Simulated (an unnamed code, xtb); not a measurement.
One start, two levels: H6S2Si2, drawn as [SiH3]S[SiH2]S.

```xyz
10

S      0.3711     1.3734     0.6823
Si     0.8395    -0.7161     0.8739
S     -0.9689    -1.8580     1.0684
Si    -0.4005     1.1419    -1.3098
H      1.5984    -1.1775    -0.2987
H      1.6588    -0.9136     2.0787
H     -1.3621    -1.1339     2.2092
H     -0.8217     2.4540    -1.8225
H     -1.5592     0.2366    -1.2944
H      0.6445     0.5931    -2.1871
```
Charge 0, spin multiplicity 1.

With GFN2-xTB as run in xtb 6.7.1 the first stationary point (minimum) lies 4.72 kcal/mol below the start; the intended bonds are there; point group C1.

**Question.** What does PBE0/def2-TZVP, restricted as run in the unnamed code give from the same start?

**Answer.** The same connectivity: the first stationary point (minimum) lies 3.39 kcal/mol below the start; the intended bonds are there; point group C1.
Bond lengths (Å): S1–Si2 2.131, S1–Si4 2.145, Si2–S3 2.135, Si2–H5 1.482, Si2–H6 1.482, S3–H7 1.344, Si4–H8 1.483, Si4–H9 1.482, Si4–H10 1.485; angles (°): Si2–S1–Si4 98.6, S1–Si2–S3 114.1, S1–Si2–H5 111.7, S1–Si2–H6 104.7, S3–Si2–H5 103.4, S3–Si2–H6 112.0, H5–Si2–H6 111.1, Si2–S3–H7 94.6, S1–Si4–H8 105.8, S1–Si4–H9 111.4, S1–Si4–H10 110.1, H8–Si4–H9 109.6, H8–Si4–H10 110.2, H9–Si4–H10 109.8.  Bonds are judged by distance (1.2 times the sum of covalent radii, 1.32 for bridging hydrogen, 1.5 where pieces are held stiffly; atoms across a flat four-ring of two O, N, S or halogen bridges, and doubly bridged s-block atoms, are not joined).
